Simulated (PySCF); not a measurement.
B(Cl)(OH)2(NH3) (BClH5NO2), SMILES N.B(O)(Cl)O (of its parts, which are bonded in the computed structure), neutral, multiplicity 1. Coordinates come from a PBE-D3(BJ)/def2-SVP optimisation. The values are those of a single conformer.

The numbers are results of PySCF 2.14.0 with PBE-D3(BJ)/def2-SVP, not measurements.

Harmonic wavenumbers (cm⁻¹): 101, 209, 250, 284, 324, 344, 365, 450, 527, 626, 788, 812, 931, 1044, 1121, 1228, 1278, 1536, 1555, 3367, 3496, 3512, 3765, 3775. Rotational constants (GHz): 4.577, 2.857, 2.731; symmetry number 1.

Question: Work out the zero-point energy and the ideal-gas rigid-rotor harmonic-oscillator thermochemistry at 298.15 K and 1 atm.

Answer: ZPE = ½ Σ hcν = ½ × 31688 cm⁻¹ = 45.30 kcal/mol. H − E(el) = 50.32 kcal/mol. Entropy in cal/(mol K): translation 39.64, rotation 26.60, vibration 14.88, total 81.12. G − E(el) = 26.13 kcal/mol. Cp = 26.31 cal/(mol K). Modes under 150 cm⁻¹ make the vibrational entropy uncertain.
